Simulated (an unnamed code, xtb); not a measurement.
CH7B2Si+: where a starting geometry ends

The starting geometry of this gas-phase singlet was built from a drawn formula by distance geometry; its bonds are those of `B[B+][SiH2]C`.

```yaml
atoms:
  - { symbol: C, position_ang: [-1.6360, 0.9755, -2.0513] }
  - { symbol: B, position_ang: [-0.9167, -0.2347, 1.9424] }
  - { symbol: B, position_ang: [-0.0951, -0.1619, 0.4201] }
  - { symbol: Si, position_ang: [-0.1753, -0.0924, -1.5279] }
  - { symbol: H, position_ang: [-0.1333, -0.2709, 2.7873] }
  - { symbol: H, position_ang: [-2.0461, -0.0013, 2.1313] }
  - { symbol: H, position_ang: [-0.3695, -1.4743, -2.0013] }
  - { symbol: H, position_ang: [1.0729, 0.3878, -2.1847] }
  - { symbol: H, position_ang: [-1.4690, 1.2191, -3.0942] }
  - { symbol: H, position_ang: [-2.4812, 0.2731, -1.9700] }
  - { symbol: H, position_ang: [-1.7127, 1.8756, -1.4259] }
```

**Question.** Predict what becomes of its bonds when it is optimised with r2SCAN-D4/def2-SVP.

**Answer.** It rearranges to `BB[SiH+]C`. Contacts that open: Si4–H7 (1.47 → 2.74 Å). Contacts that close: B3–H7 (2.77 → 1.21 Å).

The energy falls by 1.76 eV over 37 steps:

```
step  E − E(last) (eV)
   1             1.756
   5             1.146
   9             1.124
  13             1.122
  17             1.058
  21             0.328
  25             0.072
  29             0.002
  33             0.000
  37             0.000
```

Final geometry (Å):

```yaml
atoms:
  - { symbol: C, position_ang: [-1.6509, 1.1226, -2.3819] }
  - { symbol: B, position_ang: [-0.7200, -0.3993, 1.7155] }
  - { symbol: B, position_ang: [-0.5283, -0.8062, 0.1410] }
  - { symbol: Si, position_ang: [-0.2971, 0.3968, -1.3855] }
  - { symbol: H, position_ang: [0.2393, -0.2974, 2.4424] }
  - { symbol: H, position_ang: [-1.8265, -0.2365, 2.1727] }
  - { symbol: H, position_ang: [-0.5332, -1.9999, -0.0786] }
  - { symbol: H, position_ang: [1.0791, 0.8206, -1.7577] }
  - { symbol: H, position_ang: [-1.4772, 0.8855, -3.4490] }
  - { symbol: H, position_ang: [-2.6532, 0.7834, -2.0854] }
  - { symbol: H, position_ang: [-1.5940, 2.2260, -2.3077] }
```

From the same start GFN2-xTB ends elsewhere, at `BB(C)[SiH2+]`.

No frequencies were run, so the end isn't proven a minimum. Run with the unnamed code, 36 s on 2 threads of Intel(R) Xeon(R) 6975P-C (Granite Rapids), with other jobs on the host.
